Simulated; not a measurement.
All-electron atom: Mo2+ in [Kr] 4d4 (the NIST ground configuration).

All-electron calculation, Dirac Kohn-Sham, PBEsol, spin-unpolarised, spherical densities, finite nucleus; open shells are shared between the two j in proportion to 2j + 1; Fermi nuclear charge, rms radius 4.4091 fm. Program: a radial shooting solver on a logarithmic mesh with Libxc functionals.

Energy parts (eV):
| part | energy |
|---|---|
| total | -110101.100 |
| kinetic | 114154.947 |
| electron-nucleus | -265351.163 |
| Hartree | 44387.232 |
| exchange-correlation | -3292.116 |

Orbitals (lengths in bohr, moments of r in powers of bohr):
| orbital | occ. | eigenvalue (eV) | <r> | <1/r> |
|---|---|---|---|---|
| 1s1/2 | 2 | -19818.68 | 0.03518 | 43.53 |
| 2s1/2 | 2 | -2814.689 | 0.1535 | 9.907 |
| 2p1/2 | 2 | -2591.369 | 0.1308 | 9.886 |
| 2p3/2 | 4 | -2484.912 | 0.1354 | 9.413 |
| 3s1/2 | 2 | -494.2640 | 0.4290 | 3.389 |
| 3p1/2 | 2 | -409.2908 | 0.4236 | 3.288 |
| 3p3/2 | 4 | -391.7555 | 0.4341 | 3.174 |
| 3d3/2 | 4 | -241.3932 | 0.4133 | 2.986 |
| 3d5/2 | 6 | -238.0718 | 0.4168 | 2.957 |
| 4s1/2 | 2 | -82.6472 | 1.104 | 1.240 |
| 4p1/2 | 2 | -58.4126 | 1.207 | 1.119 |
| 4p3/2 | 4 | -55.8832 | 1.237 | 1.086 |
| 4d3/2 | 1.6 | -20.9627 | 1.714 | 0.7746 |
| 4d5/2 | 2.4 | -20.7111 | 1.730 | 0.7671 |

The highest occupied level is 4d5/2 at -20.711 eV. The density falls to 0.001 e/bohr^3 at r = 3.60 bohr.

Run time: the calculation behind this took 0.11 s (wall time) on one thread (processor not recorded).
